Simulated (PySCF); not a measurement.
# Quadrupole couplings in SnH2Me(OEt) ([H][Sn]([H])([CH3])[O]CC, C$_{3}$H$_{10}$OSn)

Bonds: Sn1-C4 2.135 Å, Sn1-O8 1.996 Å, O8-C9 1.398 Å, C9-C10 1.514 Å. Sn1 carries H2, H3; C4 carries H5, H6, H7; C9 carries H11, H12; C10 carries H13, H14, H15.

Level of theory for the field gradients with picture change: PBE0/pcSseg-1 (x2c-TZVPall-2c with s functions decontracted on Sn), 2c X2C, spin–orbit coupling included (SNSO), gas phase, finite nuclei, structure from PBE0-D3(BJ)/def2-SVP (PySCF 2.14 with density-fitted X2C routines).

Quadrupole moments (barn): 17O -0.02558.

Task: Give Vzz, the asymmetry η and eQq/h.

Result: 
```tsv
nucleus	atoms	Vzz (au)	η	eQq/h (MHz)
17O	O8	1.694	0.73	-10.18
```

Task: What do the heavy atoms' gradients become without picture change?

Result: 
| atoms | with picture change | without |
| --- | --- | --- |
| Sn1 | 2.452 | 2.686 |

Vzz in au. Without picture change the untransformed operator acts on decoupled orbitals, whose amplitude near the nucleus is too large.

Time and hardware: the PySCF run behind this (15 atoms in its input) needed 2.8 min of wall time on one thread of Arm Neoverse V1, with a peak memory of 1.4 GiB. The host was shared with other jobs, which can slow a run.
